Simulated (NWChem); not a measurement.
|  | SMILES | formula | geometry optimised at |
|---|---|---|---|
| A | O[Si@@H]([SiH3])Cl | Si2H5OCl | PBE-D3(BJ)/def2-SVP |
| B | SB(Cl)Cl | BHSCl2 | PBE0/def2-SVP |
| C | BNC | CH6BN | PBE0/def2-SVP |
| D | F[SiH2][Si@H](F)N | Si2NH5F2 | B3LYP/6-31G* (spherical d) |

Question: Rank by static isotropic polarisability, lowest first, as NWChem gives it at PBE0/6-31+G*. Flexible species stand in one conformer each, which need not be the lowest.

Answer: C (35.0 bohr³), B (53.6 bohr³), D (56.8 bohr³), A (67.3 bohr³)
